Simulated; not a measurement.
Reactions of `FB(F)N([SiH3])[SiH3]`.

Gas-phase electronic energies from the program, PBE0-D4/def2-TZVP geometries. CCSD(T)/CBS adds triple-zeta CCSD(T) − MP2 to the extrapolated MP2 energy (def2 sets, frozen cores). This one scheme is used for every species, atoms too. For atomizations the MP2-based limit and the directly extrapolated one differ by several kJ/mol either way, and by 10 to 25 for some Ge, Se and Sn compounds, so smaller differences from it don't rank the levels. Functionals use def2-TZVPP. Open shells (•) are unrestricted, without spin–orbit coupling. Spin–orbit coupling would lower the free atoms: a little for B, F, Si. For Ge, Sc outer-core shells are correlated without core-valence functions, so the limit isn't a true one: a few kJ/mol of doubt a bond, and 10 to 20 or more in all where bonds break to atoms. Scalar relativity is left out up to krypton. One conformer a species, not always the lowest.

| reaction | CCSD(T)/CBS(def2) (kJ/mol) |
| --- | --- |
| `FB(F)N([SiH3])[SiH3]` + `N[SiH3]` → `FB(F)N[SiH3]` + `[SiH3]N[SiH3]` | -11 |
| `FB(F)N([SiH3])[SiH3]` + `C=N` → `C=NB(F)F` + `[SiH3]N[SiH3]` | 42 |
| `FB(F)N([SiH3])[SiH3]` + H₂ → `FBN([SiH3])[SiH3]` + H–F | 113 |
| `FB(F)N([SiH3])[SiH3]` + `C=C[CH2][Al]([Cl])[Cl]` → `C=CCB(F)F` + `[SiH3][N]([SiH3])[Al]([Cl])[Cl]` | -3 |
| `FB(F)N([SiH3])[SiH3]` + `COC=O` → `O=COC[SiH3]` + `FB(F)N[SiH3]` | 65 |
| `FB(F)N([SiH3])[SiH3]` + `OBCO` → `OBCOB(F)F` + `[SiH3]N[SiH3]` | -35 |
| `FB(F)N([SiH3])[SiH3]` → B• + 2 F• + 6 H• + N• + 2 Si• | ? |
| `FB(F)N([SiH3])[SiH3]` + `[CH3][Sc]([NH2])[OH]` → `[CH3][Sc]([NH2])[O][SiH3]` + `FB(F)N[SiH3]` | -69 |
| `FB(F)N([SiH3])[SiH3]` + `C=CC` → `C=CC[SiH3]` + `FB(F)N[SiH3]` | ? |
| `FB(F)N([SiH3])[SiH3]` + `[OH][Ge]([F])([F])[F]` → `[F][Ge]([F])([F])[O][SiH3]` + `FB(F)N[SiH3]` | ? |

Fill in the missing values. (Estimate.)

The calculation gave: `FB(F)N([SiH3])[SiH3]` → B• + 2 F• + 6 H• + N• + 2 Si•: +4443.4 kJ/mol; `FB(F)N([SiH3])[SiH3]` + `C=CC` → `C=CC[SiH3]` + `FB(F)N[SiH3]`: +49.9 kJ/mol; `FB(F)N([SiH3])[SiH3]` + `[OH][Ge]([F])([F])[F]` → `[F][Ge]([F])([F])[O][SiH3]` + `FB(F)N[SiH3]`: -54.1 kJ/mol.

Largest T1 diagnostic: 0.015, for `O=COC[SiH3]`.

Wall times of runs on species here (2 to 13 atoms): PBE0-D4/def2-TZVPP single point (22 runs), 0.05 to 8.5 s each on 2 to 4 threads, plus one NVIDIA H100 GPU for one of the runs; PBE0-D4/def2-TZVP vibrational analysis (21 runs), 0.15 s to 5 min each on 2 to 4 threads, plus one NVIDIA H100 GPU for one of the runs. They ran on various AMD EPYC and Arm Neoverse processors (where recorded). Some hosts and some GPUs were shared with other jobs. The program was a development build.
